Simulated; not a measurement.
[W(SiF3)(CO)5]- (SiWC₅O₅F₃⁻), relaxed as a singlet with RKS r2SCAN-D4/def2-SVP, starting from the GFN2-xTB geometry. Force threshold 0.03 eV/Å.

In the def2 sets W takes a core potential; there is no spin–orbit coupling.

Start:

```xyz
15

W     0.2990   -0.1871    0.2117
Si   -1.5193    0.9685   -1.0795
F    -2.2626    0.2411   -2.3507
F    -1.2684    2.3872   -1.8688
F    -2.9190    1.4561   -0.3714
C     1.7275   -1.1057    1.2219
O     2.5615   -1.6423    1.8118
C     1.5008    1.4052    0.1315
O     2.2775    2.2539    0.1609
C    -0.7876   -1.8533    0.3837
O    -1.3179   -2.8608    0.5505
C     1.1303   -0.8999   -1.4581
O     1.6983   -1.3646   -2.3446
C    -0.4087    0.4499    1.9663
O    -0.7114    0.7518    3.0348
```

```tsv
step	energy (eV)	largest force component (eV/Å)	SCF passes
1	-33253.4617	1.962	22
2	-33253.8921	0.464	27
3	-33253.9643	0.595	30
4 (rejected)	-33253.9627	0.822	29
5	-33253.9999	0.371	30
6	-33254.0047	0.166	23
7	-33254.0092	0.102	21
8	-33254.0104	0.056	22
9	-33254.0107	0.016	25
```

Force components are those of the run's own axes.

End:

```tsv
atom	x (Å)	y (Å)	z (Å)
W1	0.435	-0.274	0.312
Si2	-1.425	0.909	-1.013
F3	-2.081	0.069	-2.267
F4	-1.045	2.328	-1.752
F5	-2.779	1.346	-0.187
C6	1.898	-1.222	1.340
O7	2.740	-1.771	1.928
C8	1.503	1.470	0.107
O9	2.070	2.470	-0.029
C10	-0.844	-1.879	0.369
O11	-1.595	-2.762	0.382
C12	1.117	-0.896	-1.522
O13	1.470	-1.224	-2.576
C14	-0.464	0.492	1.993
O15	-1.001	0.944	2.915
```

By distances, no bond broke or formed. The bond that changes most is W1–Si2, from 2.51 to 2.57 Å (atoms count from 1).

No frequencies were taken in this run, so the end may be a saddle point.

Run time 1.8 min (4 threads of Intel Xeon on a shared host).
